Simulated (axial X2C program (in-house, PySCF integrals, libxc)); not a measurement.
**NaFr⁺: from the spin-free to the two-component result**

Calculated with an axial X2C code built on PySCF integrals. Spin-free means the one-electron spin-free X2C Hamiltonian; two-component (2c) means X2C with spin–orbit coupling and atomic mean-field two-electron Coulomb and Gaunt terms, so the difference of the two also holds small scalar two-electron terms. Basis: Fr dyall-cv3z [16s18p12d6f1g], Na dyall-cv3z [9s8p5d2f] (cores contracted in-house); Gaussian nuclei, density fitting, unrestricted open shells. Masses: Fr 223.020 u, Na 22.990 u.

Spin-free state: M_S = 1/2, Λ = 0 (beyond evenly filled blocks: σα); fragments Fr+ + Na.

```json
{"level": "PBE0", "Re (Å)": "4.497", "ωe (cm⁻¹)": "64.2", "De (eV)": "0.422", "μ (D)": "4.50"}
{"level": "HF", "Re (Å)": "4.793", "ωe (cm⁻¹)": "58.5", "De (eV)": "0.312", "μ (D)": "3.85"}
{"level": "MP2", "Re (Å)": "4.583", "ωe (cm⁻¹)": "65.5", "De (eV)": "0.407", "μ (D)": "n/a"}
{"level": "CCSD", "Re (Å)": "4.570", "ωe (cm⁻¹)": "66.0", "De (eV)": "0.409", "μ (D)": "n/a"}
{"level": "CCSD(T)", "Re (Å)": "4.557", "ωe (cm⁻¹)": "66.4", "De (eV)": "0.419", "μ (D)": "n/a"}
```

Correlated methods: 9 electrons correlated (number of frozen shells: Fr 5 s, 4 p, 3 d, 1 f; Na 2 s, 1 p), 319 virtual spin orbitals or spinors in MP2, 78 natural virtuals in coupled cluster.

Dipoles are positive if Na is the positive end and refer to the centre of mass.

Two-component determinant lowest at the distance of the search:

Ω = 1/2 (⟨Sz⟩ = 0.50, ⟨Lz⟩ = 0.00 at HF); fragments Fr+ + Na.

| level | Re (Å) | ωe (cm⁻¹) | De (eV) | μ (D) |
| --- | --- | --- | --- | --- |
| PBE0 | 4.480 | 64.7 | 0.431 | 4.56 |
| HF | 4.778 | 58.9 | 0.317 | 3.92 |
| MP2 | 4.569 | 65.9 | 0.414 | n/a |
| CCSD | 4.556 | 66.4 | 0.416 | n/a |
| CCSD(T) | 4.542 | 66.9 | 0.426 | n/a |

From the two tables, how do the constants change at the CCSD(T) level (2c against spin-free)?

At the CCSD(T) level Re decreases by 0.015 Å and ωe rises by 0.5 cm⁻¹; De changes by 0.007 eV.

Occupations by symmetry block were frozen at the best pattern of an incomplete PBE0 search. Dissociation energies refer to the lowest single-determinant-based atoms at the same level and basis. Density functionals use the spin component along the axis (collinear). Coupled cluster ran in a truncated set of natural virtual spinors; the MP2 energy of the rest was added. (T) has no such correction and the atoms are truncated less, which lowers De at CCSD(T) by a hundredth of an eV or more. With the outer-core shells frozen, correlated bond lengths of heavy atoms tend to come out a few hundredths of an ångström too long.

Cost: 8 timed runs behind this (inputs of 2 atoms) took 6.9 to 27 s of wall time each (median 13 s), on one thread of Arm Neoverse V1. The hosts were shared with other jobs, which can slow a run.
